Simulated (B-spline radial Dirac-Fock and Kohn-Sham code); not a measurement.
# EELS cross sections of the Tl N3 edge

System: the Tl atom, configuration [Xe] 4f14 5d10 6s2 6p1. Calculated with a B-spline atomic structure program, using the first Born approximation with generalised oscillator strengths from a Dirac-Hartree-Slater potential (longitudinal and transverse terms; continuum final states only, so no white lines or fine structure). The edge is taken at 609.5 eV (tabulated value).

Edge shape dσ/dE in barn per eV:

```
E − edge (eV)  60 kV, 100 mrad  80 kV, 50 mrad  300 kV, 20 mrad
            1             17.1            12.1             5.74
            3             17.7            12.6             6.07
            6             18.3            13.1             6.45
           10             18.8            13.6             6.76
           15             19.2            13.8             6.93
           20             19.2            13.8             6.96
           30             19.0            13.6             6.84
           40             18.5            13.2             6.65
           50             18.0            12.9             6.47
           65             17.4            12.4             6.23
           80             16.9            12.0             6.01
          100             16.2            11.5             5.73
          125             15.7            10.9             5.40
          150             15.2            10.4             5.10
          200             14.2            9.34             4.54
          250             13.2            8.36             4.03
          300             12.1            7.43             3.57
```

For the first setting the maximum lies 20 eV above the edge. The intensity 300 eV above the edge is 63 % of the maximum.
